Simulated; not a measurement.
Cartesian coordinates (Å):
```xyz
24

B     -0.0268     0.8397     1.3805
B      0.9324     1.4730     0.0126
B      1.4866     0.0145     0.9106
B      0.1109     0.9478    -1.4965
B      1.0223    -1.4506    -0.0198
B     -1.4380    -0.0684     0.7775
B      0.0500    -0.9104     1.4067
B     -0.8457     1.4463    -0.0446
B      1.5918     0.0733    -0.8637
B      0.1541    -0.7374    -1.2931
B     -0.8235    -1.5663    -0.0088
B     -1.4459     0.0711    -1.0174
H     -0.1430     1.4346     2.4174
H      1.5245     2.5136     0.0338
H      2.4792     0.0017     1.5802
H      0.1278     1.5275    -2.5440
H      1.6470    -2.4700    -0.0827
H     -2.4930    -0.1208     1.3420
H     -0.0231    -1.6263     2.3642
H     -1.5573     2.4068    -0.1202
H      2.5868     0.0416    -1.5300
H     -1.1071    -1.2867    -1.4076
H     -1.3969    -2.6140    -0.0759
H     -2.4132     0.0595    -1.7212
```
Charge 0, spin multiplicity 1.

### Question
Predict the dipole moment, LUMO and HOMO–LUMO gap from CAM-B3LYP-D3(BJ)/def2-SVPD // B3LYP-D3(BJ)/def2-SVP run with an electronic-structure code.

### Answer

```
Item              Value
-------------  --------
dipole moment    4.34 D
LUMO           -3.54 eV
HOMO–LUMO gap   6.76 eV
```
